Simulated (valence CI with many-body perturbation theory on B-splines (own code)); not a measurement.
The numbers below are computed, except where a source is named.
## Level structure of Rn LXXIV

Level of theory: relativistic CI+MBPT: three valence electrons over a frozen Dirac-Fock core [Ne], radial functions for each j: 9 s, 9 p, 8 d, 6 f, 3 g, 1 h, with the one-electron correlation potential Σ1 (screened to all orders), the two-electron term Σ2, the three-electron term Σ3, Breit, model QED; selected single and double excitations, second order for the rest, scaled by the run's own slope (own B-spline code, finite nucleus).

No measured spectrum was set against this ion. As an estimate, large intervals hold to a few tenths of a per cent, small ones and those within an open d or f shell to about a per cent.

Levels 1 to 33 of 33, with energies above the lowest level, (3s^2 3p1/2) J=1/2. "Leading %" is the weight of the configuration and term that name the level; weights of strongly mixed levels are sums over their largest components and can fall short, so below about 35 % the name and the second component can differ from the true leading terms, or belong to a minority configuration. In the jj column 3d3/2^4 stands for four electrons in 3d with j = 3/2.

| No. | Configuration | Term | J | E (× 10³ cm⁻¹) | Leading % | Leading jj | Second component | g |
| --- | --- | --- | --- | --- | --- | --- | --- | --- |
| 1 | 3s²3p | ²P° | 1/2 | 0.00 | 100 | 3s^2 3p1/2 (100 %) |  | 0.639 |
| 2 | 3s3p² | ⁴P | 1/2 | 1739.5 | 49 | 3s 3p1/2^2 (100 %) | 32 % 3s3p² ²S | 2.049 |
| 3 | 3s²3p | ²P° | 3/2 | 6074.9 | 99 | 3s^2 3p3/2 (99 %) |  | 1.315 |
| 4 | 3s3p² | ⁴P | 3/2 | 7505.3 | 87 | 3s 3p1/2 3p3/2 (99 %) | 10 % 3s3p² ²D | 1.606 |
| 5 | 3s3p² | ²D | 5/2 | 7688.1 | 63 | 3s 3p1/2 3p3/2 (99 %) | 36 % 3s3p² ⁴P | 1.321 |
| 6 | 3s3p² | ²D | 3/2 | 7870.8 | 43 | 3s 3p1/2 3p3/2 (75 %) | 29 % 3s3p² ²P | 0.968 |
| 7 | 3s3p² | ²P | 1/2 | 7986.3 | 68 | 3s 3p1/2 3p3/2 (99 %) | 31 % 3s3p² ⁴P | 1.283 |
| 8 | 3s²3d | ²D | 3/2 | 8383.6 | 74 | 3s^2 3d3/2 (74 %) | 16 % 3s3p² ²D | 0.832 |
| 9 | 3s3p3d | ⁴F° | 3/2 | 9526.3 | 49 | 3s 3p1/2 3d3/2 (74 %) | 13 % 3s3p3d ²D° | 0.773 |
| 10 | 3s²3d | ²D | 5/2 | 9599.6 | 98 | 3s^2 3d5/2 (98 %) |  | 1.185 |
| 11 | 3s3p3d | ⁴F° | 3/2 | 9665.7 | 28 | 3p1/2^2 3p3/2 (56 %) | 27 % 3p³ ²P° | 1.002 |
| 12 | 3s3p3d | ⁴F° | 5/2 | 9741.7 | 39 | 3s 3p1/2 3d3/2 (99 %) | 35 % 3s3p3d ²F° | 1.005 |
| 13 | 3s3p3d | ⁴D° | 1/2 | 10010 | 54 | 3s 3p1/2 3d3/2 (100 %) | 39 % 3s3p3d ²P° | 0.409 |
| 14 | 3s3p3d | ⁴D° | 3/2 | 10105 | 27 | 3s 3p1/2 3d3/2 (81 %) | 22 % 3s3p3d ²P° | 1.263 |
| 15 | 3s3p3d | ⁴P° | 5/2 | 11066 | 38 | 3s 3p1/2 3d5/2 (100 %) | 32 % 3s3p3d ⁴D° | 1.344 |
| 16 | 3s3p3d | ⁴F° | 7/2 | 11217 | 39 | 3s 3p1/2 3d5/2 (100 %) | 38 % 3s3p3d ²F° | 1.226 |
| 17 | 3s3p3d | ²F° | 5/2 | 11314 | 50 | 3s 3p1/2 3d5/2 (99 %) | 23 % 3s3p3d ²D° | 1.029 |
| 18 | 3s3p3d | ²P° | 3/2 | 11350 | 38 | 3s 3p1/2 3d5/2 (96 %) | 32 % 3s3p3d ²D° | 1.111 |
| 19 | 3p²3d | ²D | 3/2 | 11663 | 42 | 3p1/2^2 3d3/2 (99 %) | 33 % 3p²3d ⁴F | 0.774 |
| 20 | 3p²3d | ²D | 5/2 | 13147 | 35 | 3p1/2^2 3d5/2 (99 %) | 19 % 3p²3d ⁴D | 1.185 |
| 21 | 3s3p² | ⁴P | 5/2 | 13688 | 63 | 3s 3p3/2^2 (100 %) | 36 % 3s3p² ²D | 1.434 |
| 22 | 3s3p² | ²S | 1/2 | 14058 | 67 | 3s 3p3/2^2 (99 %) | 20 % 3s3p² ⁴P | 1.939 |
| 23 | 3s3p² | ²P | 3/2 | 14127 | 59 | 3s 3p3/2^2 (99 %) | 31 % 3s3p² ²D | 1.184 |
| 24 | 3p³ | ²D° | 5/2 | 15556 | 58 | 3p1/2 3p3/2^2 (58 %) | 16 % 3s3p3d ²D° | 1.183 |
| 25 | 3p³ | ⁴S° | 3/2 | 15626 | 48 | 3p1/2 3p3/2^2 (88 %) | 40 % 3p³ ²D° | 1.424 |
| 26 | 3p³ | ²P° | 1/2 | 15784 | 58 | 3p1/2 3p3/2^2 (58 %) | 28 % 3s3p3d ⁴P° | 1.188 |
| 27 | 3s3p3d | ⁴D° | 3/2 | 15821 | 42 | 3s 3p3/2 3d3/2 (93 %) | 30 % 3s3p3d ⁴P° | 1.257 |
| 28 | 3s3p3d | ⁴P° | 1/2 | 15846 | 55 | 3s 3p3/2 3d3/2 (76 %) | 22 % 3p³ ²P° | 1.626 |
| 29 | 3s3p3d | ²F° | 7/2 | 15889 | 44 | 3s 3p3/2 3d3/2 (98 %) | 42 % 3s3p3d ⁴F° | 1.203 |
| 30 | 3s3p3d | ⁴D° | 5/2 | 15891 | 30 | 3s 3p3/2 3d3/2 (71 %) | 26 % 3p³ ²D° | 1.175 |
| 31 | 3s3p3d | ²D° | 3/2 | 16182 | 58 | 3s 3p3/2 3d3/2 (92 %) | 18 % 3s3p3d ⁴P° | 0.991 |
| 32 | 3s3p3d | ²F° | 5/2 | 16290 | 61 | 3s 3p3/2 3d3/2 (87 %) | 12 % 3p³ ²D° | 0.974 |
| 33 | 3s3p3d | ²P° | 1/2 | 16358 | 58 | 3s 3p3/2 3d3/2 (81 %) | 20 % 3s3p3d ⁴D° | 0.612 |

The ionisation energy to 3s² ¹S0 of the next ion comes out as 9781.3 eV (NIST: 9780 ± 90 eV (theoretical)). All 33 levels together are meant to be complete up to 16830 × 10³ cm⁻¹.

Timing: the run behind this took 25 s of wall time on one thread of Arm Neoverse N1. The host was shared with other jobs.
